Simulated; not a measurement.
Question: The plutonium ion Pu48+, configuration [Kr] 4d10. All-electron calculation, Dirac Kohn-Sham, LB94 model potential, spin-unpolarised, spherical densities, finite nucleus; Fermi nuclear charge, rms radius 5.8948 fm. Program: a radial shooting solver on a logarithmic mesh with Libxc functionals. Some entries of the table are withheld. Estimate them.

| orbital | occ. | eigenvalue (hartree) | r(max) (bohr) |
|---|---|---|---|
| 1s1/2 | 2 | -4576.304 | 0.007811 |
| 2s1/2 | 2 | (1) | 0.04694 |
| 2p1/2 | 2 | -902.8237 | 0.03323 |
| 2p3/2 | 4 | -745.1347 | 0.04246 |
| 3s1/2 | 2 | -298.8285 | 0.1324 |
| 3p1/2 | 2 | (2) | 0.1223 |
| 3p3/2 | 4 | (3) | 0.1402 |
| 3d3/2 | 4 | (4) | 0.1077 |
| 3d5/2 | 6 | (5) | 0.1124 |
| 4s1/2 | 2 | (6) | 0.2852 |
| 4p1/2 | 2 | (7) | 0.2795 |
| 4p3/2 | 4 | (8) | 0.3100 |
| 4d3/2 | 4 | -104.0581 | 0.2935 |
| 4d5/2 | 6 | -101.7750 | 0.3017 |
| 5s1/2 | 0 | -73.07031 | 0.5229 |
| 5p1/2 | 0 | -70.30242 | (9) |
| 5p3/2 | 0 | -65.49488 | (10) |

Answer: 
(1) 2s1/2 eigenvalue (hartree): -930.8638
(2) 3p1/2 eigenvalue (hartree): -285.8845
(3) 3p3/2 eigenvalue (hartree): -248.8105
(4) 3d3/2 eigenvalue (hartree): -228.1575
(5) 3d5/2 eigenvalue (hartree): -220.7085
(6) 4s1/2 eigenvalue (hartree): -130.5703
(7) 4p1/2 eigenvalue (hartree): -124.7428
(8) 4p3/2 eigenvalue (hartree): -113.2494
(9) 5p1/2 r(max) (bohr): 0.5243
(10) 5p3/2 r(max) (bohr): 0.5670

Run time: the calculation behind this took 0.11 s of wall time on one thread (processor not recorded).
